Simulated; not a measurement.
Reactions of AlBF₂H₂O, SMILES `O[B](F)[AlH][F]`.

Program: an electronic-structure code. Geometries: PBE0-D4/def2-TZVP. ΔE: electronic, gas phase. CCSD(T)/CBS adds triple-zeta CCSD(T) − MP2 to the extrapolated MP2 energy (def2 sets, frozen cores). This one scheme is used for every species. Functionals use def2-TZVPP. B3LYP here is the variant with VWN-RPA as its local correlation; programs differ in this. Elements past krypton have def2 core potentials. For Sn outer-core shells are correlated without core-valence functions, which leaves a few kJ/mol of doubt a bond. One conformer a species, not always the lowest. Close contacts that the SMILES don't draw, and that count in the energies: Al···F 1.96 Å in `FC[S][AlH][F]`.

| reaction | ωB97M-V (eV) | B2PLYP (eV) | B3LYP-D4 (eV) | ωB97X-V (eV) |
| --- | --- | --- | --- | --- |
| `O[B](F)[AlH][F]` + NH₃ → `NB(O)F` + `[F][AlH2]` | -1.31 | -1.31 | -1.29 | -1.27 |
| `O[B](F)[AlH][F]` + `C=N` → `C=NB(O)F` + `[F][AlH2]` | -0.93 | -0.94 | -0.94 | -0.89 |
| `O[B](F)[AlH][F]` + CH₃SH → `C[S][AlH][F]` + `OBF` | -1.48 | -1.49 | -1.46 | -1.43 |
| `O[B](F)[AlH][F]` + `C=CO[SiH2][SiH3]` → `C=C[O][AlH][F]` + `OB(F)[SiH2][SiH3]` | -0.78 | -0.81 | -0.78 | -0.77 |
| `O[B](F)[AlH][F]` + CH₃OH → `COB(O)F` + `[F][AlH2]` | -1.66 | -1.67 | -1.64 | -1.62 |
| `O[B](F)[AlH][F]` + H–F → `OB(F)F` + `[F][AlH2]` | -1.79 | -1.82 | -1.77 | -1.76 |
| `O[B](F)[AlH][F]` + `FCS` → `FC[S][AlH][F]` + `OBF` | -1.69 | -1.65 | -1.59 | -1.63 |
| `O[B](F)[AlH][F]` + `C[O][SnH]([Cl])[Cl]` → `F[BH][AlH][F]` + `C[O][Sn]([OH])([Cl])[Cl]` | 1.60 | 1.54 | 1.56 | 1.54 |
| `O[B](F)[AlH][F]` + `O[SiH3]` → `[F][AlH][O][SiH3]` + `OBF` | -2.07 | -2.14 | -2.08 | -2.03 |
| `O[B](F)[AlH][F]` + H₂ → `O[BH][AlH][F]` + H–F | 1.49 | 1.47 | 1.49 | 1.47 |

(1) Give the CCSD(T)/CBS values in the same order. (Estimate.)

Largest T1 diagnostic: 0.014, for `O[BH][AlH][F]`.

Answers

(1) The calculation gave: -1.27, -0.88, -1.50, -0.79, -1.63, -1.71, -1.71, 1.48, -2.08, 1.40 eV.

Wall-clock times of runs on species here (2 to 13 atoms): PBE0-D4/def2-TZVPP single point (25 runs), 0.05 to 6 s each on 2 to 4 threads, plus one NVIDIA H100 GPU for one of the runs; PBE0-D4/def2-TZVP vibrational analysis (23 runs), 0.15 s to 3.8 min each on 2 to 4 threads. They ran on various AMD EPYC, Arm Neoverse and Intel Xeon processors (where recorded). Some hosts and some GPUs were shared, so the times are rough. The program was a development build.
